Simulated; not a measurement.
Reactions of BrClH$_{2}$InN (`[NH2][In]([Cl])[Br]`).

Computed with an electronic-structure code on PBE0-D4/def2-TZVP structures; ΔE is electronic, products minus reactants. CCSD(T)/CBS is the MP2 limit (def2-TZVPP, def2-QZVPP) plus CCSD(T) − MP2 in def2-TZVPP, frozen cores. This one scheme is used for every species, atoms too. Open shells (•) are unrestricted, without spin–orbit coupling. Spin–orbit coupling would lower the free atoms: a little for Cl. def2 core potentials past Kr. Bonds to Br, In are less sure, by a few kJ/mol each and by 10 to 20 or more in all where they break to atoms, as the def2 sets lack core-valence functions. Scalar relativity is left out up to krypton. Each species was taken in one conformer, which may not be the lowest.

Q: Order these by ΔE at CCSD(T)/CBS, lowest first. (Best estimate.)
A. `[NH2][In]([Cl])[Br]` + NH₃ → `[NH2][In]([NH2])[Cl]` + HBr
B. `[NH2][In]([Cl])[Br]` + NH₃ → `[NH2][In]([NH2])[Br]` + HCl
C. `[NH2][In]([Cl])[Br]` + H–F → `[NH2][In]([F])[Br]` + HCl
D. `[NH2][In]([Cl])[Br]` → Cl• + `[NH2][In][Br]`•
E. `[NH2][In]([Cl])[Br]` + HBr → `[Cl][In]([Br])[Br]` + NH₃
F. `[NH2][In]([Cl])[Br]` + HCl → `[NH2][In]([Cl])[Cl]` + HBr
G. `[NH2][In]([Cl])[Br]` + `CN(C)[SiH]([SiH3])Cl` → `C[N](C)[In]([NH2])[Cl]` + `[SiH3][SiH](Cl)Br`
H. `[NH2][In]([Cl])[Br]` + H₂O → `[OH][In]([Cl])[Br]` + NH₃

A: E (-27.3 kcal/mol), H (-2.2 kcal/mol), F (+5.0 kcal/mol), C (+14.7 kcal/mol), G (+22.0 kcal/mol), B (+24.9 kcal/mol), A (+29.6 kcal/mol), D (+93.6 kcal/mol).

Largest T1 diagnostic: 0.016, for `[NH2][In][Br]`•.

Wall times of runs on species here (2 to 16 atoms): CCSD(T)/def2-QZVPP single point (5 runs), 0.75 to 10 s each on 2 threads; PBE0-D4/def2-TZVP vibrational analysis (15 runs), 0.8 s to 9.1 min each on 2 to 8 threads. They ran on various AMD EPYC and Arm Neoverse processors (where recorded). Some hosts were shared with other jobs. The program was a development build.
